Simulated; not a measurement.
F I, configuration [He] 2p5 3s2 (not the ground configuration). Calculated with a radial shooting solver on a logarithmic mesh with Libxc functionals: non-relativistic Kohn-Sham, BLYP, spin-polarised, spherical densities, point nucleus; open shells are filled with parallel spins first.

Local quantities along the radius. ELF = 1/(1 + alpha^2) is the electron localisation function; alpha = (tau - tau_W)/tau_unif compares the Pauli kinetic energy density with that of the uniform gas (summed over spins).

```
   r/bohr * ELF (the largest magnitude, 1, reaches the edge; | marks zero)
  0.01317 |                                                      *
  0.01687 |                                                      *
  0.02145 |                                                      *
  0.02749 |                                                      *
  0.03522 |                                                      *
  0.04478 |                                                      *
  0.05738 |                                                      *
  0.07295 |                                                      *
  0.09348 |                                                      *
   0.1198 |                                                      *
   0.1523 |                                                    *
   0.1951 |                                             *
   0.2481 |                         *
   0.3179 |           *
   0.4074 |            *
   0.5179 |                      *
   0.6636 |                               *
   0.8436 |                                  *
    1.081 |                              *
    1.385 |                *
    1.761 |    *
    2.257 |     *
    2.869 |                                     *
    3.676 |                                                     *
    4.711 |                                                      *
    5.989 |                                                      *
    7.675 |                                                      *
    9.757 |                                                      *
     12.5 |                                                      *
```

On this mesh the ELF has minima near r = 0.36, 2.0 bohr, which separate the shells, and maxima near 0.84 (0.64).

The calculation behind this took 0.07 s of wall time on one thread of Arm Neoverse V2. The host was shared with other jobs.
